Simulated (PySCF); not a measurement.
C₃H₈NSi₂ (doublet state).
Cartesian coordinates in Å at the GFN2-xTB level; atoms count from 1:
```xyz
14
C3H8NSi2 angstrom
N     -2.3810   -0.1720    0.9469
C     -1.9529   -0.3176   -0.2144
C     -0.6256   -0.5196   -0.6903
Si     0.7207   -1.1534    0.5962
C      1.6116    0.5277    0.3442
Si     0.3215    1.1611   -0.9163
H     -3.3667    0.0126    1.0957
H     -0.6423   -1.0915   -1.6182
H      0.1652   -1.3828    1.9229
H      1.4779   -2.3082    0.1062
H      1.6756    1.1298    1.2467
H      2.6223    0.4474   -0.0474
H      0.8189    1.3296   -2.2844
H     -0.4460    2.3363   -0.5099
```

The hyperfine couplings belong to this conformer and change with its torsions.

Identity: `[H]/N=[C]/C1[SiH2]C[SiH2]1` [radical].

Computed, not measured: PySCF 2.14.0, UKS B3LYP, pcH-1 on C H N Si, non-relativistic, mean-field spin-orbit, GIAO. One conformer (not necessarily the lowest) at the GFN2-xTB geometry, without solvent, vibrations or thermal averaging. The geometry wasn't refined by DFT: couplings that depend on bond lengths, twists or pyramidal angles can differ widely from those at the functional's own minimum. Stability of the SCF solution: not tested.

(1) The isotropic 13C couplings are +217.3, +68.6, +1.8 MHz. Assign them to C2; C3; C5.

## Answers

(1) 
```tsv
site	a_iso (MHz)	ρ(0) (bohr⁻³)	position	distance from C2 (Å)	spin population	largest |T| (MHz)
C2	+217.3	+0.1935	largest spin population	0.00	+0.72	115.3
C3	+68.6	+0.0610	1 bond from C2	1.42	-0.03	15.3
C5	+1.8	+0.0016	3 bonds from C2	3.71	0.00	1.2
```

ρ(0) is the spin density at the nucleus and T the dipolar tensor; a_iso includes a spin–orbit part; entries for several nuclei are means. Largest spin populations (Mulliken): C2 (+0.72), N1 (+0.15) and Si4 (+0.11).

Class means assume fast exchange of nuclei equivalent by connectivity; if that motion is slow, each nucleus keeps its own coupling. The 29Si value of -26.2 MHz is a mean of couplings from -47.8 to -4.6 MHz in this one geometry, not an average over conformers.

Cost: the PySCF run behind this (14 atoms in its input) took 66 s of wall time on one thread of Arm Neoverse V1, with a peak memory of 0.89 GiB. The host was shared with other jobs, which can slow a run.
